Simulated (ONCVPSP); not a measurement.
**Pu: ONCV pseudisation with PBEsol, scalar-relativistic reference atom.**

plutonium, optimised norm-conserving Vanderbilt (ONCV), made with ONCVPSP 4.0.1 (PBEsol, scalar-relativistic). Core [Xe] 4f14 5d10, reference 5f6 6s2 6p6 7s2. Waves: 6s+7s: rc 2.50 bohr, ncon 5, nbas 8, qcut 5.1 1/bohr, 2 projectors; 6p: rc 2.05 bohr, ncon 4, nbas 7, qcut 4.3 1/bohr, 2 projectors, debl 2.8 Ha; d scattering state at 0.42 Ha: rc 2.55 bohr, ncon 4, nbas 8, qcut 4.4 1/bohr, 2 projectors, debl 3.85 Ha; 5f: rc 1.40 bohr, ncon 4, nbas 8, qcut 11.3 1/bohr, 1 projector. Local part: polynomial inside 1.00 bohr (lpopt 5, dvloc0 -1 Ha). Core correction: Teter function fitted to the true core (icmod 2), fcfact 0.25.

In the d channel the program set the typed energies aside and used 0.050, 3.900 Ha.

All-electron outer shells of the reference configuration (PBEsol, scalar-relativistic, ld1.x):

| shell | level (eV) | outermost node (bohr) | outermost maximum (bohr) |
| --- | --- | --- | --- |
| 6s | -49.08 | 0.75 | 1.29 |
| 6p | -22.41 | 0.85 | 1.56 |
| 7s | -3.88 | 1.69 | 3.47 |
| 5f | -2.00 | 0.42 | 0.99 |

Problem. Estimate the cutoffs (Ha) at which the residual kinetic energy of the hardest occupied pseudo-wave falls to 1 and 0.1 mHa per electron.

Solution. 51 Ha and 58 Ha.

Problem. Does the potential have ghost states?

Solution. Ghosts flagged at negative energy: s at -375.9 eV, p at -115.0 eV; GHOST(+) flagged for d at 42.7 eV. A true bound ghost makes a file unfit for plane-wave use.

Problem. Which valence shell sets the plane-wave cutoff?

Solution. 5f: 51 Ha for 1 mHa per electron, against 16 Ha for 6p.

Its largest configuration-test error is -12 meV (5f6 6s2 6p6 7s0). 1 of 4 tests not solved or not reliable.

The ONCVPSP run behind this took 8.4 s (wall time) on one thread (processor not recorded).
